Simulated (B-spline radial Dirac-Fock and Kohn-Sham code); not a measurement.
3d3/2 emission of Og

System: the free oganesson atom, configuration [Rn] 5f14 6d10 7s2 7p6 (predicted ground configuration).

Method: independent-particle rates on relativistic LDA orbitals of the hole state (multipoles up to L = 3, Coulomb Auger matrix elements, transition energies from Dirac-Fock). Computed with a radial finite-basis atomic code.

```
       line  multipole  energy (eV)  width (meV)  share (%)
Mζ2 (M4-N2)         E1       4210.1         38.1       4.27
      M4-N3         E1       5254.2         2.23      0.250
      M4-N4         E2       5681.4        0.221     0.0248
 Mβ (M4-N6)         E1       6398.7          701       78.6
      M4-O2         E1       6789.9         10.0       1.12
      M4-O3         E1       7097.2        0.625     0.0700
      M4-P2         E1       7542.8         2.47      0.277
      M4-O6         E1       7560.2          136       15.3
      M4-Q2         E1       7710.0        0.390     0.0437
```

The listed lines hold 100.0 % of the radiative rate. The radiative width is 0.892 eV in the length form and 0.899 eV in the velocity form; the two differ because the transition energies are not eigenvalue differences of the potential that gave the orbitals.
